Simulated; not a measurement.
Task: Species: Mc. Configuration: [Rn] 5f14 6d10 7s1 7p4 (a chosen configuration; the ground configuration is not known). Calculated with a radial shooting solver on a logarithmic mesh with Libxc functionals: scalar-relativistic Kohn-Sham, SCAN, spin-unpolarised, spherical densities, finite nucleus; meta-GGA in the generalised Kohn-Sham scheme; Fermi nuclear charge, rms radius 6.1 fm (estimated from 0.836 A^(1/3) + 0.57 fm). Some entries of the table are withheld. Estimate them.

orbital,occ.,eigenvalue (hartree),<r> (bohr)
1s,2,-7608.955,(1)
2s,2,-1572.393,0.03908
2p,6,-1156.853,0.04012
3s,2,-425.2079,(2)
3p,6,-314.5970,0.1131
3d,10,-251.0998,0.1048
4s,2,-123.7405,0.2185
4p,6,-87.97277,0.2476
4d,10,-63.74452,0.2561
4f,14,-41.81601,0.2426
5s,2,-33.20516,0.4301
5p,6,-21.27540,0.4999
5d,10,-12.33032,0.5612
6s,2,-6.53991,0.8654
5f,14,(3),0.6551
6p,6,-3.25122,1.080
6d,10,-0.88512,1.462
7s,1,-0.75155,(4)
7p,4,-0.19101,3.101

Result: 
(1) 1s <r> (bohr): 0.009298
(2) 3s <r> (bohr): 0.1024
(3) 5f eigenvalue (hartree): -4.21848
(4) 7s <r> (bohr): 2.039

Cost: the run behind this took 0.21 s of wall time on one thread (processor not recorded).
